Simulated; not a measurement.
Isomers of C$_{2}$H$_{6}$F$_{2}$Si$_{2}$, relaxed with PBE0-D4/def2-TZVP; electronic energies, one conformer each and not always the lowest. Functionals use def2-TZVPP; CBS adds triple-zeta CCSD(T) − MP2 to the MP2 limit of def2-TZVPP and def2-QZVPP.

(1) Order them by energy at frozen-core CCSD(T)/CBS, lowest first. (Estimate.)
A. `FC1(F)C[SiH]1[SiH3]`
B. `F[SiH](F)/C=C\[SiH3]`
C. `F[Si@H]1C[Si@H](F)C1`

(2) How do MP2/CBS(def2), ωB97M-V, PBE0-D4, B3LYP place them (kcal/mol, against `F[Si@H]1C[Si@H](F)C1`)? (An estimate is asked.)

Results:

(1) C (0.0 kcal/mol), B (26.1 kcal/mol), A (139.3 kcal/mol).

(2) The calculation gave: 
```tsv
isomer	MP2/CBS(def2)	ωB97M-V	PBE0-D4	B3LYP
`FC1(F)C[SiH]1[SiH3]`	146.8	136.7	130.5	131.4
`F[SiH](F)/C=C\[SiH3]`	29.8	28.6	30.7	22.8
```

B3LYP here is the variant with VWN-RPA as its local correlation; programs differ in this.

Wall times of runs on species here: PBE0-D4/def2-TZVP relaxation (3 runs), 17 to 27 s each. They ran on one NVIDIA H100 GPU, with 2 threads of AMD EPYC 7R13. Shared hosts and GPUs; development build.
